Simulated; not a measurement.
Compare A (`[F][Zn][C]1=CC1`) with its isomer B (`F[C]1=C[CH2][Zn]1`).

Program: an electronic-structure code. Geometries: PBE0-D4/def2-TZVP. ΔE: electronic, gas phase. CCSD(T)/CBS adds triple-zeta CCSD(T) − MP2 to the extrapolated MP2 energy (def2 sets, frozen cores). DFT in def2-TZVPP. B3LYP here is the variant with VWN-RPA as its local correlation; programs differ in this. Scalar relativity is left out up to krypton. One conformer a species, not always the lowest.

Task: Which is lower in electronic energy at CCSD(T)/CBS, and by how much? (Best estimate.)

Result: The calculation gave: A, by 143.4 kJ/mol.

Task: Give E(B) − E(A) in kJ/mol with MP2/def2-TZVPP, PBE0-D4, HF/def2-TZVPP, r2SCAN-D4, ωB97M-V, CCSD/def2-TZVPP, B3LYP-D4. (Estimate.)

Result: the program gave: MP2/def2-TZVPP 152.3, PBE0-D4 131.4, HF/def2-TZVPP 171.1, r2SCAN-D4 131.2, ωB97M-V 142.5, CCSD/def2-TZVPP 145.9, B3LYP-D4 135.1. None reverses the order clearly.

Task: Does the order hold for the free energy at 298.15 K (harmonic terms from PBE0-D4)? (Estimate.)

Result: The calculation gave: Yes: G(B) − G(A) = +146.8 kJ/mol, for one conformer each.

Largest T1 diagnostic: 0.019.

From PBE to PBE0 (25 % exact exchange), in def2-TZVPP and without D4, E(B) − E(A) moves by +12.1 kJ/mol. Leaving LDA and LC-ωPBE aside and taking each functional with its dispersion term where it has one, the values, not all of them listed here, spread over 34.7 kJ/mol, from PBE-D4 to ωB97X-V. LDA lies −20.4 kJ/mol from PBE without D4.

Wall times of runs on species here (8 atoms): PBE-D4/def2-TZVPP single point (2 runs), 1.4 to 1.6 s each; r2SCAN-D4/def2-TZVPP single point (2 runs), 2.4 to 2.9 s each; B97M-V/def2-TZVPP single point (2 runs), 3.6 to 4.7 s each; PBE0-D4/def2-TZVP vibrational analysis (2 runs), 61 to 83 s each. They ran on 4 threads of Intel Xeon 6975P-C or Intel Xeon Platinum 8375C. The hosts were shared, so the times are rough. The program was a development build.
